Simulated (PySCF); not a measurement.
## Calculated NMR data

[PySCF 2.14: σ from GIAO-PBE0/pcSseg-1; GFN2-xTB structure; one conformer; rapidly exchanging positions averaged; relativity neglected; isolated molecule]

Referencing at the same level of theory: 1H and 13C vs TMS. Splittings of carbon signals by F and P are missing where no couplings were computed. Where no couplings were computed, multiplicities follow the n + 1 count of equivalent neighbours, and m marks all less simple cases (inequivalent or close neighbours, rings, F or P nearby). Shifts are as computed. Against solution values, carbons near 30 ppm lie about +3 ppm off and those near 130 ppm about +5 ppm; carbons on Cl a further +6 ppm. Of 1211 compounds with measured shifts, 218 miss one by over three times the rms of a fit or turn the order of signals round; such compounds aren't used in these exercises. Carbons bonded to Cl come out too deshielded.

Compound 1 (C₆H₁₁NO₂). 1H NMR (500 MHz, computed): δ 4.16 (m, 1H), 2.20 (m, 2H), 1.99 (m, 2H), 1.90 (m, 2H), 1.72 (m, 1H), 1.25 (m, 2H), 1.23 (m, 1H). 13C{1H} NMR (computed): δ 85.1 (CH), 36.1 (CH2), 28.6 (CH2), 28.1 (CH2). Structure: `O=[N+]([O-])C1CCCCC1`.

Compound 2 (C₄H₇ClO₂). 1H NMR (500 MHz, computed): δ 3.94 (q, 1H), 3.61 (s, 3H), 1.65 (d, 3H). 13C{1H} NMR (computed): δ 184.5, 87.9, 59.6, 22.4. Structure: SMILES ClC([C@H](OC)C)=O.

Compound 3 (C₈H₁₂NP). 1H NMR (500 MHz, computed): δ 8.83 (m, 1H), 7.21 (m, 1H), 7.13 (m, 1H), 3.18 (s, 6H), 2.81 (m, 3H). 13C{1H} NMR (computed): δ 179.8, 165.3, 153.2, 123.0, 119.9, 41.6, 28.0. Structure: `Cc1cc(N(C)C)ccp1`.

Compound 4 (C₈H₁₂NP). 1H NMR (500 MHz, computed): δ 8.90 (m, 1H), 7.77 (m, 1H), 7.71 (m, 1H), 2.85 (s, 6H), 2.63 (s, 3H). 13C{1H} NMR (computed): δ 196.4, 160.9, 141.3, 138.5, 132.7, 47.9, 22.9. Structure: `Cc1cccpc1N(C)C`.

Cost: 4 timed runs behind this (PBE0/pcSseg-1 NMR shielding; inputs of 14 to 22 atoms) took 33 s to 2.3 min of wall time each, on one thread of Arm Neoverse V1 (where recorded). Some hosts were shared with other jobs.
